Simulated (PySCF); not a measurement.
Electron correlation in At²⁺ (astatine, charge +2)

[Xe] 4f14 5d10 6s1 6p4, high-spin 4P determinant (an excited configuration). All numbers are calculated (PySCF 2.14, a scalar-relativistic core potential, in aug-cc-pVTZ-PP with one added diffuse shell each of d, f type with ECP60MDF (6s5p5d3f, 67 functions)). Frozen: 5s2 5p6 5d10; 5 electrons correlated.

MP2 pair energies summed by pair of shells (mhartree):

```csv
pair,energy,share (%)
6p-6p,-51.98,87.8
6s-6p,-7.20,12.2
```

Total MP2 correlation energy: -59.18 mhartree.

Same-spin part -14.30 and opposite-spin part -44.87 mhartree; SCS-MP2 scales them by 1/3 and 6/5 to -58.62 mhartree.

Spin-orbit coupling is strong in this species, so the high-spin LS determinant is a model state.
